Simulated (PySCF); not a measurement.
Al2H8N2, neutral, multiplicity 1. Atoms are numbered in the order given.

```xyz
12

Al     0.0000     0.0000    -1.4302
Al     0.0000     0.0000     1.4302
N      0.0000    -1.3637     0.0000
H      0.8173    -1.9781     0.0000
H     -0.8173    -1.9781     0.0000
H     -1.4001     0.0000    -2.1828
H      1.4001     0.0000    -2.1828
N      0.0000     1.3637     0.0000
H      0.8173     1.9781     0.0000
H     -0.8173     1.9781     0.0000
H     -1.4001     0.0000     2.1828
H      1.4001     0.0000     2.1828
```

Geometry: B3LYP-D3(BJ)/def2-SVP. The isomer is the one that the SMILES or the coordinates give; other isomers of the formula were not compared.

Method: C-PCM-PBE0/def2-SVP in PySCF.

The values are the electrostatic part of the solvation free energy, E(continuum) − E(gas) at the gas-phase geometry, in a cavity of scaled van der Waals radii (PySCF's table); cavitation and dispersion terms are not included. A continuum can't describe solvent molecules that bind to the metal. In vacuum the orbital gap is 8.00 eV. The dipole moment in vacuum is 0.00 D.

| solvent | ε | ΔG(elec) (kcal/mol) | dipole (D) | gap (eV) |
|---|---|---|---|---|
| water | 78.36 | -9.9 | 0.00 | 8.34 |
| acetone | 20.49 | -9.5 | 0.00 | 8.34 |
| ethylethanoate | 5.99 | -8.1 | 0.00 | 8.32 |
